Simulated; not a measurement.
`C[SiH](N)[SeH]` + `CO[SiH2]F` → `CO[SiH](F)[SeH]` + `C[SiH2]N`  (formal exchange of groups at the Se–Si bond)

Calculated with an electronic-structure code (gas phase, PBE0-D4/def2-TZVP geometries, no zero-point term in ΔE). CCSD(T)/CBS is the MP2 limit (def2-TZVPP, def2-QZVPP) plus CCSD(T) − MP2 in def2-TZVPP, frozen cores. Functionals use def2-TZVPP. For Se outer-core shells are correlated without core-valence functions, which leaves a few kJ/mol of doubt a bond. Scalar relativity is left out up to krypton. Each species was taken in one conformer, which may not be the lowest.

`C[SiH](N)[SeH]`:

Z-matrix (Å, degrees):
```
C
Si 1 1.861
H 1 1.092 2 110.8
H 1 1.094 2 110.9 3 -120.7
H 1 1.092 2 110.3 3 119.8
N 2 1.711 1 107.8 3 58.5
Se 2 2.289 1 113.7 3 -57.5
H 2 1.492 1 109.2 3 -174.6
H 6 1.006 2 121.6 1 -176.4
H 6 1.006 2 121.0 1 30.7
H 7 1.468 2 92.9 1 -96.7
```

`CO[SiH2]F`:

```xyz
9

C     1.256    0.556   -0.061
O    -0.119    0.668   -0.360
Si   -1.253   -0.424    0.036
F    -1.089   -1.760   -0.823
H     1.762   -0.069   -0.802
H     1.694    1.555   -0.086
H     1.420    0.128    0.934
H    -2.558    0.178   -0.293
H    -1.113   -0.832    1.455
```

`CO[SiH](F)[SeH]`:

Z-matrix (Å, degrees):
```
C
O 1 1.412
H 1 1.094 2 111.3
H 1 1.094 2 111.1 3 121.4
H 1 1.090 2 107.8 3 -119.6
Si 2 1.621 1 126.2 3 -51.4
Se 6 2.264 2 112.7 1 55.0
F 6 1.586 2 104.4 1 176.0
H 6 1.479 2 113.4 1 -65.9
H 7 1.470 6 91.9 2 51.8
```

`C[SiH2]N`:

Z-matrix (Å, degrees):
```
C
Si 1 1.871
H 1 1.093 2 111.2
H 1 1.094 2 110.5 3 119.8
H 1 1.093 2 111.2 3 -120.4
N 2 1.720 1 116.4 3 60.2
H 2 1.489 1 108.4 3 -179.4
H 2 1.489 1 108.4 3 -60.3
H 6 1.007 2 120.7 1 73.7
H 6 1.007 2 120.7 1 -73.5
```

```csv
species,PBE-D4 energy (Eh)
`C[SiH](N)[SeH]`,-2787.60627
`CO[SiH2]F`,-505.48910
`CO[SiH](F)[SeH]`,-2906.72688
`C[SiH2]N`,-386.36540
```

Problem. Work out ΔE.

Solution. ΔE = (-2906.72688) + (-386.36540) − (-2787.60627) − (-505.48910) = 0.00309 Eh = +1.9 kcal/mol. CCSD(T)/CBS gives +2.5 kcal/mol.

Largest T1 diagnostic among the species: 0.011.

Wall-clock times of runs on species here (9 to 11 atoms): PBE-D4/def2-TZVPP single point (4 runs), 1.8 to 3 s each; PBE0-D4/def2-TZVPP single point (4 runs), 2.4 to 3.1 s each; MP2/def2-QZVPP single point (4 runs), 18 to 23 s each; PBE0-D4/def2-TZVP relaxation (4 runs), 20 to 38 s each; CCSD(T)/def2-TZVPP single point (4 runs), 50 s to 2.7 min each; PBE0-D4/def2-TZVP vibrational analysis (3 runs), 96 s to 2.1 min each. They ran on 2 to 4 threads of Arm Neoverse V2 or Intel Xeon Platinum 8488C (where recorded). Some hosts were shared, so the times are rough. The program was a development build.
